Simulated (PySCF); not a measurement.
Match the calculated data to a structure.

- Rotational structure: rotational constants A, B, C: 5.940, 2.712, 1.862 GHz [GFN2-xTB]
- 13C NMR: chemical shifts (computed TMS as zero) by class: 174.2 (1 C), 155.1 (1 C), 146.3 (1 C), 125.3 (1 C), 114.5 (1 C) ppm [GIAO PBE0/pcSseg-1]
- Dipole: 3.36 D [PBE0/pcSseg-1]
- 1H NMR: chemical shifts (computed TMS as zero) by class: 8.65 (1 H), 8.03 (1 H), 7.25 (1 H), 7.04 (1 H) ppm [GIAO PBE0/pcSseg-1]
- NMR, other nuclei: isotropic shieldings of nuclei other than C and H, by class: -51 (1 N), 237 (1 F) ppm [GIAO PBE0/pcSseg-1]

Electronic properties: PySCF, gas phase, density fitting. Levels stand in brackets. Isolated species at its GFN2-xTB geometry, gas phase. NMR values are class means; diastereotopic atoms form classes of their own.

Question: Which candidate is it?
A. `Fc1ccccn1`
B. `Nc1cccnc1`
C. `Fc1cccnc1`
D. `C[C@]1(F)CC1(F)F`

Answer: A. It is `Fc1ccccn1`. Numbering: `[F:1][c:2]1[cH:3][cH:4][cH:5][cH:6][n:7]1`. Its formula, C5H4FN, gives 4 degrees of unsaturation: 1 ring and 3 π bonds in the structure found (Kekulé form). 5 carbons fall into 5 classes; from least to most shielded: aromatic C–F carbon [C2] (174.2 ppm), aromatic CH next to a ring nitrogen [C6] (155.1 ppm), aromatic CH carbon [C4] (146.3 ppm), aromatic CH carbon [C5] (125.3 ppm), aromatic CH carbon [C3] (114.5 ppm). Hydrogen classes from least to most shielded: 1 H on an aromatic CH next to a ring nitrogen, C6 (8.65 ppm), 1 H on an aromatic CH carbon, C4 (8.03 ppm), 1 H on an aromatic CH carbon, C5 (7.25 ppm), 1 H on an aromatic CH carbon, C3 (7.04 ppm). The other shieldings belong to: -51 ppm, pyridine-type nitrogen [N7]; 237 ppm, aryl fluorine [F1]. The optimised geometry has point group Cs and is an asymmetric top.

The others, at the same levels:
- `Fc1cccnc1` fails: its computed 13C shifts are 169.3 (1 C), 151.1 (1 C), 144.5 (1 C), 129.3 (1 C), 128.7 (1 C) ppm, 1H shifts are 8.90 (1 H), 8.79 (1 H), 7.64 (1 H), 7.45 (1 H) ppm and dipole moment is 2.05 D (against 3.36 D).
- `Nc1cccnc1` fails: it has 6 hydrogens where the 1H data count 4; its computed 13C shifts are 147.0 (1 C), 144.1 (1 C), 139.6 (1 C), 128.5 (1 C), 122.8 (1 C) ppm and 1H shifts are 8.29 (1 H), 8.24 (1 H), 7.18 (1 H), 6.94 (1 H), 3.36 (2 H) ppm.
- `C[C@]1(F)CC1(F)F` fails: it has 5 hydrogens where the 1H data count 4; its computed 13C shifts are 118.1 (1 C), 81.2 (1 C), 24.2 (1 C), 18.6 (1 C) ppm, 1H shifts are 1.73 (3 H), 1.68 (1 H), 1.08 (1 H) ppm and rotational constant A is 3.675 GHz (against 5.940 GHz).

Each candidate is one conformer, not necessarily the lowest. The conformers computed, where there is a choice (atom-mapped SMILES and torsion angles):
- `[NH2:1][c:2]1[cH:3][cH:4][cH:5][n:6][cH:7]1`: H–N1–C2–C3 -163°, H–N1–C2–C3 -21°

Cost: 4 timed runs behind this (PBE0/pcSseg-1 NMR shielding; inputs of 11 to 13 atoms) took 15 to 24 s of wall time each, on one thread of Intel Xeon at 2.3 GHz (where recorded). Some hosts were shared with other jobs.
